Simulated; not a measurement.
Cost and result for the atomization energy of CH$_{5}$GeNSi (`[GeH3][C]1=N[SiH2]1`) (9 atoms, 9 bonds).

```xyz
9

Ge    1.442   -0.646    0.733
C    -0.098    0.290   -0.029
N    -0.395    1.528   -0.086
Si   -1.669    0.530   -0.867
H     2.108   -1.438   -0.400
H     0.912   -1.618    1.796
H     2.417    0.367    1.346
H    -2.955    0.401   -0.155
H    -1.761    0.588   -2.338
```

Total charge 0; spin multiplicity 1. Correlated methods include outer-core shells of Ge, which these sets cover unevenly. Scalar relativity is left out up to krypton. All single points use the PBE0-D4/def2-TZVP geometry. Program: an electronic-structure code. All runs use 4 threads of a server CPU on a shared host. Times are those of one run each, without the atoms' runs, and a repeat can differ threefold. Electronic energies, without spin–orbit coupling; frozen cores. CCSD(T)/CBS adds CCSD(T) − MP2 in def2-TZVPP to the MP2 limit, and its time is that of the two runs behind it. T1 = 0.015. With those shells the extrapolation isn't a true limit. B3LYP takes the VWN-RPA correlation (the form of Gaussian; ORCA's B3LYP/G). HSE06 is the plane-wave form, built on full-range PBE exchange.

CCSD(T)/CBS is a level of theory with its own doubt, some kJ/mol a heavy atom from the limit and from the frozen cores, so smaller differences don't rank the functionals.

| level | functions | wall time | atomization (kcal/mol) | difference from CCSD(T)/CBS | per bond |
| --- | --- | --- | --- | --- | --- |
| revPBE-D4/def2-TZVPP | 222 | 2.5 s | 679.3 | -5.4 | -0.6 |
| BLYP-D4/def2-TZVPP | 222 | 2.5 s | 683.9 | -0.8 | -0.1 |
| PBE-D4/def2-TZVPP (with forces) | 222 | 3.2 s | 695.8 | 11.1 | 1.2 |
| BHLYP-D4/def2-TZVPP | 222 | 3.8 s | 660.3 | -24.4 | -2.7 |
| HSE06-D4/def2-TZVPP | 222 | 3.9 s | 681.1 | -3.6 | -0.4 |
| PBE0-D4/def2-TZVPP | 222 | 4 s | 680.7 | -4.0 | -0.4 |
| r2SCAN-D4/def2-TZVPP (with forces) | 222 | 4.7 s | 684.6 | -0.1 | 0.0 |
| B3LYP-D4/def2-TZVPP (with forces) | 222 | 6.5 s | 682.9 | -1.8 | -0.2 |
| CCSD(T)/def2-SVP | 103 | 7 s | 634.3 | -50.4 | -5.6 |
| B2PLYP/def2-TZVPP | 222 | 7.5 s | 675.3 | -9.4 | -1.0 |
| MP2/def2-QZVPP | 423 | 26 s | 683.2 | -1.5 | -0.2 |
| CCSD(T)/def2-TZVPP | 222 | 91 s | 665.5 | -19.2 | -2.1 |
| CCSD(T)/CBS(def2) | – | 120 s | 684.7 | 0.0 | 0.0 |

From BLYP to BHLYP (50 % exact exchange), in def2-TZVPP and without D4, the atomization energy moves by −19.7 kcal/mol: exact exchange takes away binding that semilocal exchange gives to molecules. Leaving LDA and LC-ωPBE aside and taking each functional with its dispersion term where it has one, the values spread over 35.5 kcal/mol, from BHLYP-D4 to PBE-D4. LDA lies +95.1 kcal/mol from PBE without D4, its usual overbinding. In def2-TZVPP, CCSD(T) changes the Hartree–Fock value by +202.6 kcal/mol (the triples alone add +14.0 kcal/mol) and MP2 changes it by +208.8 kcal/mol; breaking electron pairs costs correlation energy, which Hartree–Fock lacks.

For some Ge, Se and Sn compounds the MP2-based and the directly extrapolated limit differ by 10 to 25 kJ/mol.
